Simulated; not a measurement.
Reactions of `OB(O)c1cccs1`.

Gas-phase electronic energies from the program, PBE0-D4/def2-TZVP geometries. CBS: MP2 limit from def2 TZ/QZ plus the TZ coupled-cluster correction, frozen cores. This one scheme is used for every species. Elements past krypton have def2 core potentials. For Ge, Se, Te outer-core shells are correlated without core-valence functions, which leaves a few kJ/mol of doubt a bond. Scalar relativity is left out up to krypton. Each species was taken in one conformer, which may not be the lowest.

| reaction | CCSD/CBS(def2) (kJ/mol) |
| --- | --- |
| `OB(O)c1cccs1` + `[CH3][Al]([CH3])[OH]` → `[CH3][Al]([CH3])[O]B(O)O` + `c1ccsc1` | -104 |
| `OB(O)c1cccs1` + `C[Se]C` → `C[Se]B(O)O` + `Cc1cccs1` | -34 |
| `OB(O)c1cccs1` + CH₃NH₂ → `NB(O)O` + `Cc1cccs1` | -111 |
| `OB(O)c1cccs1` + `C[O][GeH3]` → `OB(O)[O][GeH3]` + `Cc1cccs1` | -170 |
| `OB(O)c1cccs1` + H₂ → `c1ccsc1` + `OBO` | 4 |
| `OB(O)c1cccs1` + HCl → `OB(O)Cl` + `c1ccsc1` | -53 |
| `OB(O)c1cccs1` + `FC(F)(F)[TeH]` → `OB(O)[Te]C(F)(F)F` + `c1ccsc1` | -18 |

(1) Give the CCSD(T)/CBS values in the same order. (Estimate.)

Largest T1 diagnostic: 0.013, for `OB(O)c1cccs1`.

Results:

(1) The program gave: -99, -33, -108, -167, 10, -50, -19 kJ/mol.

Wall times of runs on species here: PBE0-D4/def2-TZVP vibrational analysis (12 runs), 0.15 s to 4.7 min each. They ran on 2 to 4 threads of AMD EPYC 7R43 or Arm Neoverse V1 (where recorded). Some shared hosts; development build.
